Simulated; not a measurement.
Values are calculated unless marked as measured or tabulated.
U79+, configuration [Ne] 3s2 3p1. Level of theory: non-relativistic Kohn-Sham, PBE, spin-polarised, spherical densities, point nucleus; open shells are filled with parallel spins first (spin-orbit coupling, left out, can overturn this in heavy ions); relativity is left out, which matters for an element this heavy (a radial shooting solver on a logarithmic mesh with Libxc functionals).

Radial electron density D(r) = 4 pi r^2 rho(r):

| r (bohr) | D(r) (e/bohr) | spin D(r) |
|---|---|---|
| 0.0008425 | 4.296 | -0.0000268 |
| 0.0009424 | 5.276 | -0.0000216 |
| 0.001046 | 6.374 | -0.00000997 |
| 0.00117 | 7.795 | 0.0000145 |
| 0.001298 | 9.373 | 0.0000550 |
| 0.001452 | 11.40 | 0.000129 |
| 0.001611 | 13.63 | 0.000242 |
| 0.001802 | 16.46 | 0.000437 |
| 0.001999 | 19.55 | 0.000723 |
| 0.002236 | 23.41 | 0.00120 |
| 0.002501 | 27.89 | 0.00195 |
| 0.002775 | 32.66 | 0.00300 |
| 0.003104 | 38.46 | 0.00472 |
| 0.003444 | 44.48 | 0.00710 |
| 0.003852 | 51.63 | 0.0109 |
| 0.004274 | 58.83 | 0.0162 |
| 0.004781 | 67.08 | 0.0244 |
| 0.005305 | 75.04 | 0.0355 |
| 0.005934 | 83.70 | 0.0528 |
| 0.006584 | 91.56 | 0.0757 |
| 0.007364 | 99.45 | 0.111 |
| 0.008171 | 105.9 | 0.156 |
| 0.00914 | 111.5 | 0.223 |
| 0.01022 | 115.2 | 0.315 |
| 0.01134 | 116.9 | 0.430 |
| 0.01269 | 116.5 | 0.591 |
| 0.01408 | 114.4 | 0.783 |
| 0.01575 | 110.7 | 1.04 |
| 0.01747 | 106.6 | 1.33 |
| 0.01954 | 102.6 | 1.69 |
| 0.02169 | 100.1 | 2.06 |
| 0.02426 | 100.1 | 2.47 |
| 0.02691 | 103.0 | 2.82 |
| 0.0301 | 109.6 | 3.12 |
| 0.03367 | 118.8 | 3.25 |
| 0.03736 | 128.2 | 3.17 |
| 0.04179 | 136.7 | 2.83 |
| 0.04637 | 140.7 | 2.26 |
| 0.05186 | 138.7 | 1.47 |
| 0.05755 | 129.8 | 0.711 |
| 0.06437 | 113.4 | 0.116 |
| 0.07142 | 94.02 | 0.0210 |
| 0.07989 | 72.19 | 0.634 |
| 0.08864 | 54.51 | 1.92 |
| 0.09915 | 40.90 | 3.91 |
| 0.11 | 33.85 | 5.93 |
| 0.1231 | 30.77 | 7.71 |
| 0.1376 | 29.48 | 8.55 |
| 0.1527 | 27.47 | 8.25 |
| 0.1708 | 23.19 | 6.91 |
| 0.1895 | 17.63 | 5.14 |
| 0.212 | 11.34 | 3.22 |
| 0.2352 | 6.486 | 1.80 |
| 0.2631 | 2.985 | 0.813 |
| 0.292 | 1.217 | 0.327 |
| 0.3266 | 0.3758 | 0.0998 |
| 0.3624 | 0.1021 | 0.0269 |
| 0.4053 | 0.01949 | 0.00512 |
| 0.4497 | 0.003237 | 0.000850 |
| 0.503 | 0.0003443 | 0.0000907 |

D(r) has 2 maxima, at r = 0.0118, 0.0475 bohr, and minima at 0.0229 bohr, inside which lie 2.05 electrons.

The calculation behind this needed 0.1 s (wall time) on one thread (processor not recorded).
